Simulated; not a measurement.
Results of a calculation; reference values are marked as such.
Species: F I. Configuration: [He] 2s2 2p5. Level of theory: scalar-relativistic Kohn-Sham, r2SCAN, spin-polarised, spherical densities, finite nucleus; open shells are filled with parallel spins first; meta-GGA in the generalised Kohn-Sham scheme; Fermi nuclear charge, rms radius 2.8976 fm (a radial shooting solver on a logarithmic mesh with Libxc functionals).

Local quantities along the radius. ELF = 1/(1 + alpha^2) is the electron localisation function; alpha = (tau - tau_W)/tau_unif compares the Pauli kinetic energy density with that of the uniform gas (summed over spins); r v_xc is r times the local exchange-correlation potential of spin up (hartree bohr, multiplicative part alone). tau is taken from the large components.

r (bohr)	ELF	alpha	r v_xc
0.01049	1.000	0.004640	-0.1191
0.01302	1.000	0.004925	-0.1388
0.01604	1.000	0.005294	-0.1613
0.0199	1.000	0.005814	-0.1891
0.0245	1.000	0.006508	-0.2205
0.03041	1.000	0.007529	-0.2582
0.03744	1.000	0.008967	-0.2995
0.04647	1.000	0.01124	-0.3472
0.05721	1.000	0.01473	-0.3970
0.07101	1.000	0.02088	-0.4511
0.08743	0.999	0.03167	-0.5032
0.1085	0.997	0.05405	-0.5555
0.1336	0.990	0.1014	-0.6056
0.1658	0.953	0.2222	-0.6635
0.2041	0.783	0.5269	-0.6328
0.2534	0.365	1.319	-0.3926
0.3119	0.146	2.418	-0.4970
0.3871	0.161	2.284	-0.6235
0.4767	0.390	1.250	-0.7388
0.5869	0.684	0.6799	-0.8673
0.7284	0.820	0.4690	-0.9219
0.8968	0.855	0.4118	-0.9705
1.113	0.844	0.4305	-0.9703
1.37	0.787	0.5207	-0.9262
1.701	0.652	0.7301	-0.8236
2.094	0.431	1.149	-0.5803
2.599	0.185	2.099	-0.3245
3.2	0.053	4.227	-0.2280
3.971	0.010	9.955	-0.1836

On this mesh the ELF has minima near r = 0.35 bohr, which separate the shells, and maxima near 0.90 (0.86).

The calculation behind this took 0.15 s of wall time on one thread (processor not recorded).
